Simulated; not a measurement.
One elementary step

Start structure (GaH$_{5}$O$_{3}$, singlet), relaxed at PBE0-D4/def2-TZVP:

Ga1  (0.186, -0.468, -0.288)
O2  (0.369, 0.638, -1.666)
O3  (1.565, -0.782, 0.784)
O4  (-1.351, -1.315, -0.019)
H5  (-0.617, 1.911, 0.749)
H6  (-0.757, 1.540, 1.385)
H7  (1.257, 0.993, -1.748)
H8  (1.371, -1.424, 1.470)
H9  (-2.024, -1.093, -0.666)
(Å)

The step: GaH₃O₃ ([OH][Ga]([OH])[OH]) + H₂ → GaH₃O₂ ([OH][GaH][OH]) + H₂O (still joined by a long Ga–O bond); bonds formed: Ga1–H6, O2–H5; bonds broken: H5–H6; bonds weakened to dative contacts: Ga1–O2. Program: an electronic-structure code. Basis: def2-TZVPP and def2-QZVPP. Cores are frozen in the correlated methods. Filled d shells of the heavier atoms are correlated. The def2 sets are not built for correlating such inner shells, so the correlated values are less sure here. Extrapolation: Hartree–Fock as exp(−7.88 √X), correlation as X^−2.97. Energies below are by CCSD(T) at an estimated basis limit (MP2 extrapolated from triple and quadruple zeta, plus CCSD(T) − MP2 in triple zeta).

(1) What are the electronic barrier and the energy of the step, from the start structure to the end structure? (An estimate is asked for; the value comes from the calculation.)

The T1 diagnostic stays at or below 0.015.

Answers

(1) By the calculation: Barrier 26.43 kcal/mol; step energy -6.13 kcal/mol (downhill); reverse barrier, their difference, 32.57 kcal/mol. Barrier and step energy count from the start structure, the reverse barrier from the end structure.

The saddle point: One imaginary mode of 1258i cm⁻¹.
```csv
pair,start (Å),saddle (Å),end (Å)
Ga1–H6,2.78,1.83,1.56
O2–H5,2.90,1.29,0.96
Ga1–O2,1.78,1.93,2.16
H5–H6,0.75,1.01,2.97
```

Zero-point energy (harmonic, PBE0-D4): ZPE is 33.14 kcal/mol at the start and 34.07 kcal/mol at the saddle, so the barrier goes from 26.43 to 27.37 kcal/mol.

Labels in which every atom is bracketed show which atoms are joined, not bond orders.

For scale, one of the runs: CCSD(T)/def2-TZVPP, 211 basis functions, launched by `dft run in.yaml --threads 4 --pin off --events-out ev --progress --plain --max-ram 9574MiB`. The run took 85 s on 4 CPU threads of an Arm Neoverse V2 (shared host), with 3.2 GiB of host memory at its peak.
